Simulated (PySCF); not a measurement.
Molecule: `[GeH3][c]1ccco1`, C4H6GeO.

Atoms are numbered as in `[GeH3:1][c:2]1[cH:3][cH:4][cH:5][o:6]1` (H(Xn): hydrogen on atom n).

Geometry PBE0-D3(BJ)/def2-SVP throughout; GIAO in PySCF 2.14, gas phase, one conformer, non-relativistic; equivalent atoms averaged; basis pcSseg-1.

Problem. How do the shifts δ (against GeMe4, TMS, H2O at the same level) depend on the functional? (a selection of nuclei; ppm; last column core-seconds on 1 thread of an Arm Neoverse V1, shared host; the GGAs took longer than the global hybrids here, which isn't the general rule, and the cause wasn't traced)

Solution. 
```csv
functional,kind,Ge1,C5,C2,C4,O6,H(C5),H(C3),H(C4),H(Ge1),core-s
HF,Hartree–Fock,-216.3,156.8,156.5,115.2,291.6,7.85,7.10,6.55,4.22,8
LDA,LDA,-291.4,154.5,155.8,118.8,344.0,7.57,6.81,6.53,4.76,19
PBE,GGA,-273.6,148.8,149.8,113.5,330.2,7.58,6.76,6.44,4.50,23
BLYP,GGA,-280.4,149.7,152.6,114.0,332.8,7.50,6.66,6.34,4.44,23
BP86,GGA,-275.1,149.2,150.2,113.7,327.2,7.58,6.76,6.44,4.56,23
OPBE,GGA,-250.6,142.2,141.9,108.9,313.9,7.65,6.85,6.50,4.42,22
KT2,GGA,-269.3,142.5,141.7,106.1,313.5,7.65,6.71,6.37,4.49,22
KT3,GGA,-257.4,139.9,140.2,104.8,308.1,7.60,6.69,6.34,4.28,22
B97-D,GGA,-267.7,145.1,146.8,110.1,316.4,7.54,6.70,6.37,4.48,22
B3LYP,global hybrid,-263.9,152.8,155.0,116.0,327.7,7.60,6.79,6.44,4.40,16
PBE0,global hybrid,-253.8,152.4,152.5,115.6,323.6,7.69,6.91,6.54,4.45,16
mPW1PW91,global hybrid,-251.2,152.5,152.9,115.7,322.7,7.68,6.90,6.53,4.43,16
WP04,global hybrid,-239.5,153.0,157.3,116.9,308.0,7.43,6.66,6.29,3.93,16
B97-2,global hybrid,-251.6,149.2,149.7,113.0,315.7,7.65,6.85,6.48,4.40,15
BHandHLYP,global hybrid,-243.3,156.0,157.3,117.2,317.8,7.71,6.93,6.52,4.32,15
CAM-B3LYP,range-separated hybrid,-260.6,156.2,157.8,118.4,326.3,7.63,6.87,6.51,4.39,21
wB97X-D,range-separated hybrid,-253.8,153.9,153.6,116.5,318.0,7.67,6.92,6.54,4.40,21
LC-wPBE,range-separated hybrid,-247.5,157.9,157.1,119.9,315.6,7.68,7.00,6.61,4.35,27
```

Problem. Which nucleus among those listed moves most, in ppm?

Solution. Ge1 (germanium bonded to C, 3 H): from -291.4 ppm with LDA to -216.3 ppm with HF. The smallest spread is 0.32 ppm, at H(C4). Proton shifts span only some 12 ppm, so a few tenths of a ppm matter as much there as several ppm in carbon.

Relativistic effects, spin–orbit coupling among them, are left out; they matter for Ge and for the light atoms bonded to it.
